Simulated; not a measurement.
Harmonic frequencies (cm⁻¹) at PBE0-D4/def2-TZVP from the program: 32, 84, 236, 318, 365, 403, 404, 529, 577, 588, 841, 881, 932, 944, 1141, 1930, 2194, 2204, 2212, 2567, 2648.

**Question.** Which molecule is it?
A. `CC(=N)[SeH]`
B. `F[SiH2][CH2][AlH2]`
C. `[SiH3][BH][GaH2]`
D. `[BH2][GaH][SiH3]`

**Answer.** D.

Wall-clock times of runs on species here: PBE0-D4/def2-TZVP vibrational analysis (4 runs), 43 s to 2.9 min each. They ran on 2 to 4 threads of various AMD EPYC and Arm Neoverse processors. Shared hosts; development build.
